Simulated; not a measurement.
The numbers below are computed, except where a source is named.
Np X, configuration [Hg] 5f1 6p3 (the NIST ground configuration). Level of theory: scalar-relativistic Kohn-Sham, BLYP, spin-polarised, spherical densities, point nucleus; open shells are filled with parallel spins first (spin-orbit coupling, left out, can overturn this in heavy ions) (a radial shooting solver on a logarithmic mesh with Libxc functionals).

Unscreened Slater integrals over Kohn-Sham orbitals (hartree). They are taken over the spin-up orbitals.

integral,value
"F0(5f,5f)",0.81022
"F2(5f,5f)",0.41930
"F4(5f,5f)",0.27920
"F6(5f,5f)",0.20691
"F0(5f,6p)",0.66265
"F2(5f,6p)",0.30554
"G2(5f,6p)",0.18341
"G4(5f,6p)",0.14267
"F0(5f,6s)",0.72746
"G3(5f,6s)",0.22596
"F0(5f,5d)",0.90901
"F2(5f,5d)",0.45100
"F4(5f,5d)",0.29603
"G1(5f,5d)",0.54469
"G3(5f,5d)",0.33980
"G5(5f,5d)",0.24375
"F0(6p,6p)",0.59206
"F2(6p,6p)",0.32779
"F0(6p,6s)",0.62889
"G1(6p,6s)",0.40398
"F0(6p,5d)",0.70547
"F2(6p,5d)",0.26051
"G1(6p,5d)",0.078983
"G3(6p,5d)",0.077640
"F0(6s,6s)",0.67860
"F0(6s,5d)",0.78691
"G2(6s,5d)",0.14144
"F0(5d,5d)",1.0637
"F2(5d,5d)",0.56575
"F4(5d,5d)",0.38661

Derived for the open shells (J is the average intra-shell exchange parameter used in DFT+U). 5f: F4/F2 = 0.666, F6/F2 = 0.493, J = (286 F2 + 195 F4 + 250 F6)/6435 = 0.03513 hartree. 6p: J = F2/5 = 0.06556 hartree.

The run behind this took 5.9 s of wall time on one thread (processor not recorded).
